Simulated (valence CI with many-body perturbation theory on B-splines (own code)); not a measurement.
**Which ion has this spectrum?**

A relativistic CI+MBPT calculation for an atom or ion with 24 electrons gives these levels (eV):

```
J  Parity       E     g
4    even    0.00  1.19
2    even   15.07  1.19
0    even   50.53      
4    even  405.42  1.17
3    even  406.72  1.27
6    even  413.89  1.08
5    even  415.81  1.11
1    even  416.01  1.17
2    even  430.89  1.00
3    even  432.70  1.06
```

The energies are calculated, and their last digits are not significant.

Task: Which is it?
A. Db81+
B. Ds86+
C. Bh83+
D. Hs84+

Result: D. Hs84+, ground level (3d3/2^4 3d5/2^2) J=4.

The run behind this took 4.3 min of wall time on one thread of Intel Xeon at 2.3 GHz. The host was shared, so the time is rough.
